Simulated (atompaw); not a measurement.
**I: PAW (atompaw) pseudisation with PBE, scalar-relativistic reference atom.**

atompaw 4.2.0.5 was run on this input:

```
I 53
GGA-PBE scalarrelativistic loggrid 1500 logderivrange -3 5 201
5 5 4 0 0 0
5 0 1.5
5 1 5.5
0 0 0
c
c
c
c
v
c
c
c
v
c
c
2
1.80 1.30 1.20 1.55
y
0.7
n
y
-0.2
n
y
0.45
y
2.5
n
modrrkj vanderbiltortho sinc
bessel
1.80
1.80
1.70
1.80
1.75
1.80
PWSCFOUT
UPFDX 0.0125d0 UPFXMIN -7.d0 UPFZMESH 53.d0
END
```

Command:

```bash
atompaw < I.input > I.log
```

Resulting log (summary file):

```
[... start of the log left out ...]
   Valence                  :     -378.43376742242015

 PAW parameters:
       lmax =            2
         rc =    1.8061973402785454
        irc =         1066
   rc_shape =    1.3073699680444666
    rc_vloc =    1.2085217048262642
    rc_core =    1.5569440132016616
   Vloc: truncated form - Vps(r)=A.sin(qr)/r for r<rc
   Projector type: modified RKKJ projectors + Vanderbilt ortho.
   Sinc^2 compensation charge shape zeroed at   1.3074E+00

 Number of basis functions     6
 No.   n  nodes  l      Energy         Cp coeff         Occ
  1    5    4    0   -0.1306203E+01 -0.7798866E+00  0.1500000E+01
  2  999    5    0    0.7000000E+00 -0.2558384E+00  0.0000000E+00
  3    5    3    1   -0.5406555E+00 -0.1861625E+01  0.5500000E+01
  4  999    4    1   -0.2000000E+00  0.2015900E+01  0.0000000E+00
  5  999    2    2    0.4500000E+00 -0.2057353E+01  0.0000000E+00
  6  999    3    2    0.2500000E+01  0.1572486E+01  0.0000000E+00

 Eigenvalues of overlap operator (in the basis of projectors):
    1       -5.40870977E+00
    2       -2.07744163E-01
    3        2.66311994E+00
    4        3.46718242E+00
    5        6.60317061E+00
    6        1.04614730E+02

The overlap operator has at least one negative eigenvalue!
It might be not positive definite...
Program is stopping.
This probably means that your projectors are too similar
or that your PAW basis is incomplete.
Advice: try to change your input parameters (f.i. : reference energies).
```

The run stopped because the overlap operator built from these waves and projectors is not positive definite.

The run took about 2.6 s on one core of a shared server CPU.
